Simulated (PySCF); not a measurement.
**NMR data sheet: C3H10BNO2Si2**

```
Formula                               : C3H10BNO2Si2
SMILES                                : [SiH3]N([SiH3])[B@H-]1OC=CC=[O+]1
InChI                                 : InChI=1S/C3H10BNO2Si2/c8-5(9)4-6-2-1-3-7-4/h1-4H,8-9H3
Point group of the computed structure : C1
Carbon signals                        : 2
Proton signals                        : 4
```

Molfile (atoms numbered from 1):
```
C3H10BNO2Si2
     RDKit          3D

 19 19  0  0  0  0  0  0  0  0999 V2000
   -0.8653    0.5167   -1.5024 Si  0  0  0  0  0  4  0  0  0  0  0  0
   -1.0562   -0.1951    0.0727 N   0  0  0  0  0  0  0  0  0  0  0  0
   -2.6077   -0.6218    0.7642 Si  0  0  0  0  0  4  0  0  0  0  0  0
    0.0783   -0.4681    1.0003 B   0  0  1  0  0  0  0  0  0  0  0  0
    1.1192   -1.3675    0.3146 O   0  0  0  0  0  0  0  0  0  0  0  0
    2.0866   -0.8765   -0.3483 C   0  0  0  0  0  0  0  0  0  0  0  0
    2.4547    0.4652   -0.2948 C   0  0  0  0  0  0  0  0  0  0  0  0
    1.7885    1.2582    0.6369 C   0  0  0  0  0  0  0  0  0  0  0  0
    0.8108    0.8470    1.3358 O   0  0  0  0  0  0  0  0  0  0  0  0
   -2.1918    0.6117   -2.1783 H   0  0  0  0  0  0  0  0  0  0  0  0
   -0.2622    1.8896   -1.4272 H   0  0  0  0  0  0  0  0  0  0  0  0
    0.0596   -0.2935   -2.3625 H   0  0  0  0  0  0  0  0  0  0  0  0
   -2.8864    0.1461    2.0168 H   0  0  0  0  0  0  0  0  0  0  0  0
   -2.6832   -2.0780    1.0941 H   0  0  0  0  0  0  0  0  0  0  0  0
   -3.6771   -0.3028   -0.2316 H   0  0  0  0  0  0  0  0  0  0  0  0
   -0.2393   -0.9920    2.0495 H   0  0  0  0  0  0  0  0  0  0  0  0
    2.6560   -1.5954   -0.9555 H   0  0  0  0  0  0  0  0  0  0  0  0
    3.2891    0.8503   -0.8770 H   0  0  0  0  0  0  0  0  0  0  0  0
    2.1125    2.2903    0.8362 H   0  0  0  0  0  0  0  0  0  0  0  0
  1  2  1  0
  2  3  1  0
  2  4  1  0
  4  5  1  0
  5  6  1  0
  6  7  2  0
  7  8  1  0
  8  9  2  0
  9  4  1  0
  1 10  1  0
  1 11  1  0
  1 12  1  0
  3 13  1  0
  3 14  1  0
  3 15  1  0
  4 16  1  1
  6 17  1  0
  7 18  1  0
  8 19  1  0
M  CHG  2   4  -1   9   1
M  END
```

PySCF 2.14.0 with density-fitted response routines calculation with σ from GIAO-PBE0/pcSseg-1 and geometry from PBE0-D3(BJ)/def2-SVP; single conformer, non-relativistic, rapidly exchanging positions averaged, no solvent model.

Scale: ¹H (σref 31.27), ¹³C (σref 184.41), ²⁹Si (σref 351.99) vs TMS; ¹¹B (σref 100.73) vs BF3·OEt2; ¹⁵N (σref 265.67) against NH3; ¹⁷O (σref 334.56) against H2O (reference shieldings calculated alike).

| carbon | δC, type | δH (multiplicity) | HMBC from (2–3 bonds) | span of the C tensor (ppm) |
| --- | --- | --- | --- | --- |
| C6/C8 | 182.1, CH | 7.93 (d) | H17/H19, H18, H16 | 220 |
| C7 | 106.4, CH | 5.62 (t) | H17/H19 | 191 |

Other nuclei:
```
                  atoms  nucleus                                                 environment  δ (ppm)  σ (ppm)
H10/H11/H12/H13/H14/H15       ¹H                           hydrogen on a silicon bonded to N     4.57    26.69
                    H16       ¹H  hydrogen on a boron bonded to N, 2 O, in a 6-membered ring     4.14    27.12
                Si1/Si3     ²⁹Si                                    silicon bonded to N, 3 H    -47.1    399.1
                     B4      ¹¹B             boron bonded to N, 2 O, H, in a 6-membered ring      0.3    100.4
                     N2      ¹⁵N                                  nitrogen bonded to B, 2 Si     42.8    222.9
                  O5/O9      ¹⁷O                 oxygen bonded to C, B, in a 6-membered ring    293.6     41.0
```

- δC 182.1: alkene carbon bearing oxygen; an sp2 carbon further deshielded by the attached heteroatom.
- δC 106.4: β carbon of an enol-ether or enamine type C=C; the O or N lone pair pushes π density onto this β carbon and shields it.
- δH 7.93: hydrogen on an alkene carbon bearing oxygen; a vinylic proton, deshielded by the sp2 carbon and the C=C anisotropy.
- δH 5.62: hydrogen on a β carbon of an enol-ether or enamine type C=C; attached to an sp2 carbon and in the plane of the double bond.
- δH 4.57: hydrogen on a silicon bonded to N.

Hydrogens on boron are broadened and split by ¹¹B (spin 3/2, 80 %) and 10B (spin 3). Shifts are as computed. Against solution values, carbons near 30 ppm lie about +2 ppm off and those near 130 ppm about +5 ppm. Of 1309 compounds with measured shifts, 239 miss one by over three times the rms of a fit or turn the order of signals round; such compounds aren't used in these exercises. Unscaled 17O shifts of doubly bonded oxygen tend to come out too high, by tens of ppm or more. Experimental scales use liquid or dissolved standards, which lie at an offset from isolated NH3 (liquid NH3: subtract about 20 ppm) and H2O (liquid H2O: subtract about 36 ppm). Multiplicities follow the n + 1 count of equivalent neighbours, as no J values were calculated; m marks all less simple cases, F and P coupling included.

Time and hardware: the PBE0/pcSseg-1 NMR shielding run behind this (19 atoms in its input) took 2 min of wall time on one thread of Intel Xeon at 2.5 GHz, with a peak memory of 1 GiB. The host was shared with other jobs.
